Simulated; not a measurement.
`[F][SnH]([Cl])[O][SiH3]` → H–F + `[SiH3][O][Sn][Cl]` at 600 K and 1 bar (stannylene formation by 1,1-elimination).

Calculated with an electronic-structure code (gas phase, PBE0-D4/def2-TZVP geometries, no zero-point term in ΔE). CBS: MP2 limit from def2 TZ/QZ plus the TZ coupled-cluster correction, frozen cores. This one scheme is used for every species. def2 core potentials past Kr. For Sn outer-core shells are correlated without core-valence functions, which leaves a few kJ/mol of doubt a bond. One conformer a species, not always the lowest.

| species | CCSD(T)/CBS energy (Eh) | H − E (kJ/mol) | S (J/(mol·K)) |
| --- | --- | --- | --- |
| `[F][SnH]([Cl])[O][SiH3]` | -1140.38645 | 171.6 | 512.8 |
| H–F | -100.39570 | 42.3 | 194.0 |
| `[SiH3][O][Sn][Cl]` | -1039.98803 | 131.4 | 441.5 |

H − E and S are ideal-gas, rigid-rotor, harmonic terms from PBE0-D4/def2-TZVP, for one conformer and one mirror image of each species. 1 Eh = 2625.50 kJ/mol, R = 8.31446 J/(mol·K).

Q: By hand: ΔE, ΔH, ΔS and ΔG.

A: ΔE = (-100.39570) + (-1039.98803) − (-1140.38645) = 0.00272 Eh = 7.1 kJ/mol. Δ(H − E) = 42.3 + 131.4 − 171.6 = 2.1, so ΔH = 9.2 kJ/mol. ΔS = 194.0 + 441.5 − 512.8 = 122.7 J/(mol·K). ΔG = 9.2 − 600 × (122.7)/1000 = -64.4 kJ/mol.

Q: By hand: the equilibrium constant, and the temperature at which ΔG would vanish if ΔH and ΔS stayed fixed.

A: log₁₀ K = −ΔG/(RT ln 10) = 5.6. ΔG = 0 at ΔH/ΔS = 75 K, though so small a ΔH makes that figure unsure.

The number of gas molecules changes by +1, which sets the sign of ΔS. A doubt of 5 kJ/mol in ΔE shifts log₁₀ K by 0.4 here. Other conformers and mirror images would add mixing entropy, several J/(mol·K) or more a flexible species. Modes under 60 cm⁻¹, often nearly free rotors, make the harmonic entropy too high. These are equilibria of isolated gas molecules and say nothing of rates. Largest T1 diagnostic: 0.015 (customary marks: 0.02 for closed shells, 0.045 for open ones).

Wall times of runs on species here (2 to 9 atoms): PBE0-D4/def2-TZVP relaxation (3 runs), 0.76 to 56 s each; PBE0-D4/def2-TZVP vibrational analysis (3 runs), 1.2 s to 2.8 min each. They ran on 2 to 4 threads of AMD EPYC 9R45 (where recorded). Some hosts were shared with other jobs. The program was a development build.
